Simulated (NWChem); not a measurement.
```
              SMILES    formula  geometry optimised at
-  -----------------  ---------  ---------------------
A      C1=C[SiH2]OC1    C3H6OSi          PBE0/def2-SVP
B      F[Si]1(F)OCO1  CH2F2O2Si          PBE0/def2-SVP
C  C(O)(=O)[SiH](F)F  CH2F2O2Si          PBE0/def2-SVP
D  [SiH3][C@H]1OC=C1    C3H6OSi          PBE0/def2-SVP
```

### Question
Rank by dipole moment, lowest first, as NWChem gives it at B3LYP/def2-TZVP. Flexible species stand in one conformer each, which need not be the lowest.

### Answer
D (1.17 D), B (1.47 D), A (1.72 D), C (2.88 D)
